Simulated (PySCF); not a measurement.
Ranking problems on computed properties.

Species are written as SMILES; each is one conformer at its optimised geometry, gas phase, non-relativistic unless stated; the electronic structure was computed with PySCF and density fitting.

The conformers computed, where there is a choice (atom-mapped SMILES and torsion angles):
- `[CH3:1][C:2]#[C:3][CH:4]([SH:5])[C:6]#[C:7][CH3:8]`: H–S5–C4–C3 -54°
- `[OH:1][CH2:2][CH:3]1[CH2:4][CH2:5]1`: O1–C2–C3–C4 85°, H–O1–C2–C3 -54°
- `[CH2:1]=[C:2]([CH3:3])[O:4][CH3:5]`: C1–C2–O4–C5 0°
- `[CH2:1]=[CH:2][CH2:3][C:4]#[C:5][C:6]([CH3:7])=[S:8]`: C1–C2–C3–C4 122°
- `[CH2:1]=[CH:2][S:3][CH2:4][S:5][CH3:6]`: C1–C2–S3–C4 171°, C2–S3–C4–S5 65°, S3–C4–S5–C6 68°
- `[CH2:1]=[CH:2][CH2:3][O:4][CH3:5]`: C1–C2–C3–O4 -130°, C2–C3–O4–C5 69°
- `[H]/[P:6]=[P:5]/[C:2]([CH3:1])([CH3:3])[CH3:4]`: C1–C2–P5–P6 61°
- `[CH2:1]=[CH:2][O:3][CH2:4][CH3:5]`: C1–C2–O3–C4 0°, C2–O3–C4–C5 180°
- `[CH:1]#[C:2][CH2:3][P:4]([CH3:5])[SiH2:6][CH3:7]`: C2–C3–P4–C5 -55°, C3–P4–Si6–C7 55°
- `[CH3:1][CH:2]([CH3:3])[CH:4]=[O:5]`: C1–C2–C4–O5 122°

The conformers of `CC1=CC[Si@@H](P)C1` aren't listed.

Question: Rank by static isotropic polarisability, lowest first (CAM-B3LYP/def2-SVPD at GFN2-xTB geometries).
A. `CC#CC(S)C#CC`
B. `CC(OC)=C`
C. `OCC1CC1`
D. `C1CCSCS1`
E. `C=CCC#CC(C)=S`

Answer: C (51.5 au), B (55.1 au), D (85.5 au), A (105.5 au), E (112.3 au).

By how much do the two ends of that ranking differ?

By 60.8 au, between `C=CCC#CC(C)=S` and `OCC1CC1`.

Question: Rank by HOMO–LUMO gap, highest first (CAM-B3LYP/def2-SVPD at GFN2-xTB geometries).
A. `C=CSCSC`
B. `C1(C)=CC[Si@@H](P)C1`
C. `C=C(C)OC`
D. `C=CCOC`

Answer: D (10.09 eV), C (9.37 eV), B (9.18 eV), A (8.51 eV).

By how much do the two ends of that ranking differ?

By 1.58 eV, between `C=CCOC` and `C=CSCSC`.

Question: Rank by HOMO energy, lowest first (CAM-B3LYP/def2-SVPD at GFN2-xTB geometries).
A. `C=CCC#CC(C)=S`
B. `C=CCOC`
C. `[H]/P=P/C(C)(C)C`
D. `OCC1CC1`

Answer: D (-9.30 eV), B (-8.98 eV), C (-8.17 eV), A (-7.69 eV).

Give the two extremes of that set in hartree.

`OCC1CC1`: -0.342 Eh; `C=CCC#CC(C)=S`: -0.282 Eh.

Question: Rank by smallest rotational constant, highest first (GFN2-xTB).
A. `C=CCOC`
B. `C=COCC`
C. `[H]/P=P/C(C)(C)C`
D. `C1CSCSC1`
E. `C=CCC#CC(C)=S`
F. `CC#CC(S)C#CC`
G. `CSCSC=C`

Answer: A (2.730 GHz), B (2.468 GHz), D (1.519 GHz), C (1.430 GHz), G (1.166 GHz), F (0.668 GHz), E (0.605 GHz).

Give the two extremes of that set in cm⁻¹.

`C=CCC#CC(C)=S`: 0.0202 cm⁻¹; `C=CCOC`: 0.0911 cm⁻¹.

Question: Rank by lowest triplet excitation (Tamm–Dancoff), highest first (TDA CAM-B3LYP/def2-SVPD at GFN2-xTB geometries).
A. `C1[Si@H](CC(C)=C1)P`
B. `C=C(C)OC`
C. `CC(C)C=O`
D. `CC(C)(/P=P/[H])C`
E. `C#CCP(C)[SiH2]C`
F. `C1CSCSC1`
G. `OCC1CC1`

Answer: G (6.80 eV), E (4.94 eV), F (4.68 eV), B (4.56 eV), A (4.44 eV), C (3.70 eV), D (2.05 eV).

By how much do the two ends of that ranking differ?

By 4.75 eV, between `OCC1CC1` and `[H]/P=P/C(C)(C)C`.

Question: Rank by dipole moment, highest first (CAM-B3LYP/def2-SVPD at GFN2-xTB geometries).
A. `C1CSCSC1`
B. `CC(C)C=O`
C. `C=CCOC`
D. `OCC1CC1`
E. `[H]/P=P/C(C)(C)C`
F. `C=CSCSC`

Answer: B (3.09 D), A (2.33 D), D (1.88 D), C (1.33 D), E (1.11 D), F (0.74 D).

Time and hardware: 12 timed runs behind this (TDDFT CAM-B3LYP/def2-SVPD; inputs of 13 to 18 atoms) took 14 s to 1.7 min of wall time each (median 38 s), on one thread of various Arm Neoverse and Intel Xeon processors (where recorded). Some hosts were shared with other jobs.
